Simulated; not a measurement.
Program: an electronic-structure code. Geometries: PBE0-D4/def2-TZVP. ΔE: electronic, gas phase. CBS: MP2 limit from def2 TZ/QZ plus the TZ coupled-cluster correction, frozen cores. This one scheme is used for every species. Functionals use def2-TZVPP. B3LYP here is the variant with VWN-RPA as its local correlation; programs differ in this. One conformer a species, not always the lowest.

Consider the formal exchange of groups at a C–Si bond: `O[SiH2]C(F)Cl` + `C=S` → `FC(Cl)C=S` + `O[SiH3]`.

| level | ΔE (kJ/mol) | difference from CCSD(T)/CBS |
| --- | --- | --- |
| r2SCAN-D4 | 4.0 | -3.6 |
| B3LYP-D4 | 6.6 | -1.0 |
| ωB97X-V | 6.5 | -1.1 |
| ωB97M-V | 8.7 | 1.1 |
| B2PLYP | 4.4 | -3.2 |
| PBE | 3.4 | -4.2 |
| r2SCAN | 3.9 | -3.7 |
| PBE0 | 4.1 | -3.5 |
| HF/def2-TZVPP | 4.9 | -2.7 |
| MP2/def2-TZVPP | -0.2 | -7.8 |
| CCSD/def2-TZVPP | 5.9 | -1.7 |
| HF/def2-QZVPP | 5.4 | -2.2 |
| SCS-MP2/def2-QZVPP | 2.6 | -5.0 |
| HF/CBS(def2) | 5.4 | -2.2 |
| MP2/CBS(def2) | 2.5 | -5.1 |
| CCSD/CBS(def2) | 8.6 | 1.0 |
| CCSD(T)/CBS | 7.6 | 0 |

Largest T1 diagnostic among the species: 0.016.

CCSD(T)/CBS has its own doubt, a few kJ/mol and more with outer-core shells, so smaller differences from it don't rank the levels.

Wall times of runs on species here (4 to 9 atoms): PBE0-D4/def2-TZVPP single point (4 runs), 0.6 to 4.5 s each; CCSD(T)/def2-TZVPP single point (4 runs), 1.8 s to 2.5 min each. They ran on 2 to 4 threads of Arm Neoverse V1 (where recorded). Some hosts were shared with other jobs. The program was a development build.
